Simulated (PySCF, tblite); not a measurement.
Isomers of C3H10FSi2 (doublet state), one GFN2-xTB conformer each. Single-point energies are computed at B3LYP/pcH-1 (PySCF, gas phase, no added dispersion term), electronic only. GFN2-xTB treats the open shell by occupation alone, and not every SCF solution was tested for stability.

```json
{"SMILES": "F[CH][C@H]([SiH3])C[SiH3]", "GFN2-xTB relative energy (kJ/mol)": "35.9"}
{"SMILES": "C[SiH]C[C@@H](F)[SiH3]", "GFN2-xTB relative energy (kJ/mol)": "21.7"}
{"SMILES": "FC[C@@H]([SiH2])C[SiH3]", "GFN2-xTB relative energy (kJ/mol)": "5.9"}
{"SMILES": "FC[C@H]([SiH3])C[SiH2]", "GFN2-xTB relative energy (kJ/mol)": "0.0"}
{"SMILES": "C[SiH2]C[C@H](F)[SiH2]", "GFN2-xTB relative energy (kJ/mol)": "24.4"}
```

Conformers: `[F:1][CH:2][C@H:3]([SiH3:4])[CH2:5][SiH3:6]` (doublet state) with F1–C2–C3–Si4 -78°, C2–C3–C5–Si6 -168°; `[CH3:1][SiH:2][CH2:3][C@@H:4]([F:5])[SiH3:6]` (doublet state) with C1–Si2–C3–C4 62°, Si2–C3–C4–F5 54°; `[F:1][CH2:2][C@@H:3]([SiH2:4])[CH2:5][SiH3:6]` (doublet state) with F1–C2–C3–Si4 -53°, C2–C3–Si4–H -151° and -25°, C2–C3–C5–Si6 -179°; `[F:1][CH2:2][C@H:3]([SiH3:4])[CH2:5][SiH2:6]` (doublet state) with F1–C2–C3–Si4 52°, C2–C3–C5–Si6 173°, C3–C5–Si6–H -173° and 61°; `[CH3:1][SiH2:2][CH2:3][C@H:4]([F:5])[SiH2:6]` (doublet state) with C1–Si2–C3–C4 -62°, Si2–C3–C4–F5 -54°, C3–C4–Si6–H 61° and -66°.

Problem. What does B3LYP/pcH-1 give for the same structures?

Solution. 
| SMILES | B3LYP/pcH-1 E (Eh) | B3LYP/pcH-1 (kJ/mol) | GFN2-xTB (kJ/mol) | point group |
| --- | --- | --- | --- | --- |
| C[SiH2]C[C@H](F)[SiH2] | -799.15691 | 0.0 | 24.4 | C1 |
| C[SiH]C[C@@H](F)[SiH3] | -799.15586 | 2.8 | 21.7 | C1 |
| FC[C@@H]([SiH2])C[SiH3] | -799.14096 | 41.9 | 5.9 | C1 |
| FC[C@H]([SiH3])C[SiH2] | -799.14063 | 42.8 | 0.0 | C1 |
| F[CH][C@H]([SiH3])C[SiH3] | -799.12956 | 71.8 | 35.9 | C1 |

GFN2-xTB puts FC[C@H]([SiH3])C[SiH2] lowest instead; measured from each level's own lowest isomer, the values differ by up to 42.8 kJ/mol (FC[C@H]([SiH3])C[SiH2]: 0.0 against 42.8). Neighbours under 21 kJ/mol apart (C[SiH2]C[C@H](F)[SiH2] and C[SiH]C[C@@H](F)[SiH3]; FC[C@@H]([SiH2])C[SiH3] and FC[C@H]([SiH3])C[SiH2]) can change places with a better method, another conformer or zero-point energy.

Problem. What happens when harmonic zero-point energies from GFN2-xTB frequencies are added?

Solution. 
```json
{"SMILES": "C[SiH2]C[C@H](F)[SiH2]", "ZPE (kJ/mol)": "300.7", "electronic (kJ/mol)": "0.0", "with ZPE (kJ/mol)": "0.0"}
{"SMILES": "C[SiH]C[C@@H](F)[SiH3]", "ZPE (kJ/mol)": "301.4", "electronic (kJ/mol)": "2.8", "with ZPE (kJ/mol)": "3.5"}
{"SMILES": "FC[C@@H]([SiH2])C[SiH3]", "ZPE (kJ/mol)": "297.7", "electronic (kJ/mol)": "41.9", "with ZPE (kJ/mol)": "38.9"}
{"SMILES": "FC[C@H]([SiH3])C[SiH2]", "ZPE (kJ/mol)": "298.5", "electronic (kJ/mol)": "42.8", "with ZPE (kJ/mol)": "40.6"}
{"SMILES": "F[CH][C@H]([SiH3])C[SiH3]", "ZPE (kJ/mol)": "284.1", "electronic (kJ/mol)": "71.8", "with ZPE (kJ/mol)": "55.2"}
```

The zero-point energies span 17.3 kJ/mol. The order is unchanged.

Problem. As an exercise, what shares would exp(−E/RT) give at 298.15 K from these electronic energies alone (no entropy, no degeneracies)?

Solution. RT = 2.479 kJ/mol: C[SiH2]C[C@H](F)[SiH2] 75.3 %, C[SiH]C[C@@H](F)[SiH3] 24.7 %, FC[C@@H]([SiH2])C[SiH3] under 0.1 %, FC[C@H]([SiH3])C[SiH2] under 0.1 %, F[CH][C@H]([SiH3])C[SiH3] under 0.1 %.

Wall time of the runs with 16 atoms in the input: PySCF (5 runs), 54 to 85 s each. They ran on one thread of various AMD EPYC and Arm Neoverse processors. The hosts were shared with other jobs, which can slow a run.
